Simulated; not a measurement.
Exchange energies: the exact (Fock) value of the Kohn-Sham orbitals and density-functional approximations, as 100 (|E| - |E exact|)/|E exact|, negative where the magnitude is too small. Species: As [Ar] 3d10 4s2 4p3; Zn2+ [Ar] 3d10; O+ [He] 2s2 2p3; Cd2+ [Kr] 4d10. Method: non-relativistic Kohn-Sham, exchange-only LDA, spin-polarised, spherical densities, point nucleus; computed with a radial shooting solver on a logarithmic mesh with Libxc functionals. Every spin shell is full or empty, so the densities are truly spherical. Functionals are evaluated on that one density, not self-consistently.

functional             As      Zn2+        O+      Cd2+
exact (hartree)  -81.2572  -69.0283  -7.83854  -148.329
LDA                 -5.59     -5.74    -10.35     -4.94
PBE                 -0.27     -0.16     -0.75     -0.43
revPBE              -0.07     +0.07     +0.05     -0.28
B86b                +0.22     +0.35     -0.01     0.00
EV93                +0.21     +0.48     +2.85     -0.26
TPSS                +0.07     +0.25     +0.38     -0.27
r2SCAN              +0.08     +0.17     -0.04     -0.09
MS2                 -0.29     -0.14     +0.36     -0.58
MVS                 +0.12     +0.18     -0.23     +0.08

Run times: 4 timed runs behind this took 0.13 to 0.27 s of wall time each, on one thread (processor not recorded).
